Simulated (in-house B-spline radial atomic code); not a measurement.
Ionisation energies with and without relativity, with size and susceptibility from the Dirac run. Dirac energy differences include first-order Breit, QED and recoil terms. NIST's values go from ground level to ground level; the uncertainty of those that are theory runs from under 0.1 % in few-electron ions to several per cent in heavy many-electron ones. Computed with an all-electron radial atomic-structure program (B-spline basis): non-relativistic Hartree-Fock and Dirac-Hartree-Fock, averages of the configuration (point nuclei without relativity, finite nuclei with it).

For ions that NIST doesn't list, the configuration is carried over from the isoelectronic series.

| ion | configuration | configuration after | ionisation non-relativistic (eV) | ionisation Dirac Breit and QED (eV) | tabulated value (eV) | tabulated kind | radius at density 0.001 (bohr) | diamagnetic susceptibility (10⁻⁶ cm³/mol) |
| --- | --- | --- | --- | --- | --- | --- | --- | --- |
| Ti3+ | [Ar] 3d1 | [Ne] 3s2 3p6 | 42.41 | 42.21 | 43.26717 | measured | 2.759 | -10.24 |
| Mo3+ | [Kr] 4d3 | [Kr] 4d2 | ? | ? | ? | semi-empirical | ? | ? |
| I3+ | [Kr] 4d10 5s2 5p2 | [Kr] 4d10 5s2 5p1 | 38.47 | 38.73 | 40.357 | measured | 3.682 | -27.873 |
| Hf3+ | [Xe] 4f14 5d1 | [Xe] 4f14 | 32.98 | 31.97 | 33.37 | semi-empirical | 3.282 | -26.502 |
| Pb3+ | [Xe] 4f14 5d10 6s1 | [Xe] 4f14 5d10 | 35.88 | 40.51 | 42.33256 | measured | 3.402 | -31.236 |
| Th3+ | [Rn] 5f1 | [Xe] 4f14 5d10 6s2 6p6 | 32.96 | 26.56 | 28.648 | measured | 3.681 | -41.582 |
| Pa3+ | [Rn] 5f2 | [Rn] 5f1 | ? | ? | ? | semi-empirical | ? | ? |
| Cn3+ | [Rn] 5f14 6d7 7s2 | [Rn] 5f14 6d6 7s2 | 53.24 | 47.65 | - | - | 3.677 | -45.611 |
| Mc3+ | [Rn] 5f14 6d10 7s2 | [Rn] 5f14 6d10 7s1 | 34.12 | 46.52 | - | - | 3.513 | -45.063 |

**Question.** Fill in the row of Mo3+.

**Answer.** ionisation non-relativistic (eV): 38.71; ionisation Dirac Breit and QED (eV): 38.22; tabulated value (eV): 40.33; radius at density 0.001 (bohr): 3.279; diamagnetic susceptibility (10⁻⁶ cm³/mol): -20.477.

**Question.** Fill in the row of Pa3+.

**Answer.** ionisation non-relativistic (eV): 34.83; ionisation Dirac Breit and QED (eV): 28.19; tabulated value (eV): 30.9; radius at density 0.001 (bohr): 3.645; diamagnetic susceptibility (10⁻⁶ cm³/mol): -41.486.

Run times: 36 timed runs behind this needed 0.04 to 2.4 s of wall time each (median 0.51 s), on one thread (processor not recorded).
